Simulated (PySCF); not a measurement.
Computational details: NMR shieldings at PBE0/pcSseg-1/GIAO, geometry: GFN2-xTB, in PySCF (in vacuum, one conformer, rapidly exchanging positions averaged, non-relativistic Hamiltonian).

Scale: 1H, 13C vs TMS (reference shieldings calculated alike). Shifts are as computed. Against solution values, carbons near 30 ppm lie about +3 ppm off and those near 130 ppm about +5 ppm. Of 1211 compounds with measured shifts, 218 miss one by over three times the rms of a fit or turn the order of signals round; such compounds aren't used in these exercises.

(1) Order these molecules by the shift of their most deshielded carbon-bound hydrogen, lowest δ first.
A. C=Cc1cc(F)oc(=O)c1
B. O=C1CCOCC1
C. C/C=C(/C)F

(2) Order these molecules by the shift of their most shielded carbon-bound hydrogen, lowest δ first.
A. COCC#P
B. O=C1CCOCC1
C. C=Cc1cc(F)oc(=O)c1
D. C/C=C(/C)F

(3) How many 13C and 1H signals does each give (equivalence by symmetry and fast rotation, but not about amide C–N or C=N bonds)? `CC1=CC[C@@H]2C=C[C@H]12`, `COCC#P`, `O=C1CCOCC1`, `C=Cc1cc(F)oc(=O)c1`, `C/C=C(/C)F`

## Answers

(1) B (4.10 ppm, hydrogen on an sp3 CH2 bonded to O), C (4.71 ppm, hydrogen on an alkene CH), A (6.74 ppm, hydrogen on an alkene CH).

(2) D (1.78 ppm, hydrogen on an allylic methyl carbon), B (2.33 ppm, hydrogen on an sp3 CH2 α to a carbonyl), A (3.64 ppm, hydrogen on a methyl carbon bonded to O), C (5.88 ppm, hydrogen on a unsaturated ring CH).

(3) CC1=CC[C@@H]2C=C[C@H]12: 8 C, 8 H; COCC#P: 3 C, 2 H; O=C1CCOCC1: 3 C, 2 H; C=Cc1cc(F)oc(=O)c1: 7 C, 5 H; C/C=C(/C)F: 4 C, 3 H.

Cost: 5 timed runs behind this (PBE0/pcSseg-1 NMR shielding; inputs of 10 to 18 atoms) took 9.4 to 42 s of wall time each (median 31 s), on one thread of Arm Neoverse N1 or Arm Neoverse V2 (where recorded). Some hosts were shared, so the times are rough.
